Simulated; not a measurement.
Pm, 61 electrons, occupied as [Kr] 4d10 4f5 5s1.5 5p6 6s2 7s0.5 (fractional occupations, a model configuration). Method: scalar-relativistic Kohn-Sham, PBE, spin-unpolarised, spherical densities, finite nucleus; Fermi nuclear charge, rms radius 4.962 fm; computed with a radial shooting solver on a logarithmic mesh with Libxc functionals.

Unscreened Slater integrals over Kohn-Sham orbitals (hartree). Empty in this configuration: 6p.

| integral | value |
|---|---|
| F0(7s,7s) | 0.078019 |
| F0(7s,6s) | 0.097496 |
| G0(7s,6s) | 0.0038487 |
| F0(7s,4f) | 0.10309 |
| G3(7s,4f) | 0.0010896 |
| F0(7s,5p) | 0.10200 |
| G1(7s,5p) | 0.0017640 |
| F0(7s,6p) | 0.094678 |
| G1(7s,6p) | 0.011527 |
| F0(6s,6s) | 0.22501 |
| F0(6s,4f) | 0.29138 |
| G3(6s,4f) | 0.012545 |
| F0(6s,5p) | 0.28004 |
| G1(6s,5p) | 0.020972 |
| F0(6s,6p) | 0.18910 |
| G1(6s,6p) | 0.11309 |
| F0(4f,4f) | 0.92370 |
| F2(4f,4f) | 0.42315 |
| F4(4f,4f) | 0.26250 |
| F6(4f,4f) | 0.18802 |
| F0(4f,5p) | 0.63139 |
| F2(4f,5p) | 0.23161 |
| G2(4f,5p) | 0.13644 |
| G4(4f,5p) | 0.10205 |
| F0(4f,6p) | 0.22161 |
| F2(4f,6p) | 0.026092 |
| G2(4f,6p) | 0.0069231 |
| G4(4f,6p) | 0.0061387 |
| F0(5p,5p) | 0.53926 |
| F2(5p,5p) | 0.29033 |
| F0(5p,6p) | 0.21552 |
| F2(5p,6p) | 0.043677 |
| G0(5p,6p) | 0.0078948 |
| G2(5p,6p) | 0.010476 |
| F0(6p,6p) | 0.16752 |
| F2(6p,6p) | 0.089546 |

Derived for the open shells (J is the average intra-shell exchange parameter used in DFT+U). 4f: F4/F2 = 0.620, F6/F2 = 0.444, J = (286 F2 + 195 F4 + 250 F6)/6435 = 0.03407 hartree.

The calculation behind this took 0.23 s (wall time) on one thread of Arm Neoverse N1. The host was shared with other jobs.
